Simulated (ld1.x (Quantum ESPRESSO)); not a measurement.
Plane-wave convergence, TM potential for Ga

ld1.x (Quantum ESPRESSO) 7.5 input, shortened:

```
&input
   title='Ga', zed=31., rel=1, dft='PBE', iswitch=3,
   config='[Ar] 3d10 4s2 4p1'
 /
 &inputp
   pseudotype=2, tm=.true., lloc=0,
   nlcc=.true., rcore=0.45
 /
3
3P  2  1   6.00   0.00  0.75  0.75  0.0
3D  3  2  10.00   0.00  1.25  1.25  0.0
3S  1  0   2.00   0.00  0.75  0.75  0.0
 &test
   configts(1)='3s2 3p6 3d10 4s2 4p1'
 /
```

Occupied shells without a wave of their own: 4p, 4s. They enter only through the test configuration that unscreens the potential, and ld1.x also counts them in the model core charge.

The pseudo-atom Hamiltonian at the reference potential is diagonalised in spherical Bessel functions j_l(qr) that vanish at 20 bohr, with q² up to the cutoff. All-electron valence levels (Ry): 3p -7.2660, 4p -0.1896, 3d -1.4078, 3s -10.8870, 4s -0.6577.

**Question.** How do the lowest levels (Ry) of each channel move with the cutoff, and are there ghosts?

**Answer.**

| cutoff (Ry) | p #1 | p #2 | p #3 | d #1 | d #2 | s #1 | s #2 | s #3 | f #1 | Σ f·Δε (mRy) |
| --- | --- | --- | --- | --- | --- | --- | --- | --- | --- | --- |
| 8 | -1.5961 | -0.0262 | 0.0676 | 0.0466 | 0.1288 | -8.0319 | -0.3887 | -0.0072 | 0.1018 | 55005.0 |
| 18 | -3.8257 | -0.0789 | 0.0434 | 0.0458 | 0.1251 | -9.8738 | -0.5817 | -0.0228 | 0.1018 | 37497.1 |
| 35 | -6.1549 | -0.1450 | 0.0298 | 0.0439 | 0.1161 | -9.9932 | -0.6116 | -0.0251 | 0.1018 | 23138.0 |
| 55 | -7.0132 | -0.1777 | 0.0254 | -0.0533 | 0.0555 | -10.3335 | -0.6272 | -0.0261 | 0.1018 | 16271.3 |
| 90 | -7.2509 | -0.1903 | 0.0240 | -0.9962 | 0.0486 | -10.7767 | -0.6608 | -0.0284 | 0.1018 | 4450.4 |
| 140 | -7.2570 | -0.1908 | 0.0239 | -1.3941 | 0.0482 | -10.8508 | -0.6697 | -0.0290 | 0.1018 | 268.3 |
| 230 | -7.2659 | -0.1912 | 0.0239 | -1.4073 | 0.0482 | -10.8778 | -0.6709 | -0.0291 | 0.1018 | 25.5 |
| 400 | -7.2662 | -0.1912 | 0.0239 | -1.4078 | 0.0482 | -10.8864 | -0.6717 | -0.0292 | 0.1018 | 0.0 |

Result: no extra level below or beside the all-electron valence levels (p, d, s, f tested); 10 mRy is reached at 300 Ry and 1 mRy at over 300 Ry.

ld1.x takes every shell without a wave as core, so the model core holds the 4p, 4s electrons as well and exchange and correlation see them twice. This cancels in the reference configuration, but the file is broken for other ones, and its errors say nothing about a proper core correction. Its largest configuration-test error is -2758 meV.

The calculation behind this took 2.7 s of wall time on one thread (processor not recorded).
